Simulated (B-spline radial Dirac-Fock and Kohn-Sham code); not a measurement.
How the levels of hassium move as electrons are removed

Model: Dirac-Fock (average of configuration) total-energy differences with a finite nucleus, the Breit interaction including its frequency dependence, and self-energy and vacuum-polarisation corrections. Program: a radial finite-basis atomic code. Each ion is free and in its tabulated ground configuration. Electron correlation is not included.

Reference: Hs⁷⁷⁺, [Ar] 3d10 4s2 4p1, with L1 40312.3 eV, L3 30518.7 eV, M1 14536.6 eV, M2 14073.2 eV, M3 11865.3 eV, Kα1 (K-L3) 148183.0 eV, Kβ1 (K-M3) 166836.4 eV. Shifts from it, in eV (a dash: the subshell is empty, belongs to an open shell averaged over j, or its hole state is left out as unreliable):

```
  ion  configuration       L1       L3       M1       M2       M3      Kα1      Kβ1
Hs⁷⁸⁺  [Ar] 3d10 4s2   +145.3   +143.1   +125.4   +126.4   +122.1   +21.13   +42.12
Hs⁷⁹⁺  [Ar] 3d10 4s1   +290.5   +292.1        –   +259.3   +250.1   +38.19   +80.16
Hs⁸⁰⁺      [Ar] 3d10   +441.9   +442.0   +380.6   +393.0   +378.8   +63.22  +126.43
Hs⁸¹⁺       [Ar] 3d9   +707.3   +704.5   +584.1   +601.3   +570.4   +74.00  +208.12
Hs⁸²⁺       [Ar] 3d8   +975.0   +969.3   +788.9   +811.0   +763.4   +85.14  +291.05
Hs⁸³⁺       [Ar] 3d7  +1244.9  +1236.3   +995.1  +1022.2   +957.7   +96.63  +375.22
Hs⁸⁴⁺       [Ar] 3d6  +1517.1  +1505.5  +1202.6  +1234.8  +1153.3  +108.49  +460.65
Hs⁸⁵⁺       [Ar] 3d5  +1791.6  +1776.9  +1411.4  +1448.9  +1350.3  +120.71  +547.33
```

Over this range L1 (2s) moves by +1791.6 eV and Kα1 by +120.7 eV: a line is a difference of two levels that shift in the same direction.

Values without a named source are computed, but for edge energies of neutral atoms, which are taken from tables.
